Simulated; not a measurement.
Input file:

```yaml
crystal:
  periodic: [false, false, false]
  atoms:
    - { symbol: Ga, position_ang: [0.0, 0.0, 0.0] }
    - { symbol: "N", position_ang: [1.3882, 0.0, 1.6155] }
    - { symbol: H, position_ang: [0.5112, -0.2713, 2.1455] }
    - { symbol: H, position_ang: [2.2651, 0.2713, 2.1455] }
    - { symbol: H, position_ang: [1.7585, 0.0, 0.2012] }
    - { symbol: H, position_ang: [-1.3596, 0.0, -0.785] }
basis:
  gaussian: { orbitals: def2-SVP }
hamiltonian:
  xc: b3lyp
  dispersion: d4
relax:
  f_tol: 0.15
  max_steps: 25
  restrain:
    - { distance: [1, 4], at: 1.06, k: 30.0 }
    - { distance: [0, 1], at: 3.13, k: 30.0 }
    - { distance: [0, 4], at: 2.77, k: 30.0 }
```

Launched with:

```bash
$ dft run input.yaml --threads 1 --pin off --max-ram 2048MiB --backend cpu --events-out ev --progress --plain --runs-dir out
```

Hardware: 1 thread of Arm Neoverse V1 (shared host).

Question: Roughly how long does this run take, and how much memory?

Answer: 44 s, with a peak of 0.12 GiB, for 24 ionic steps.
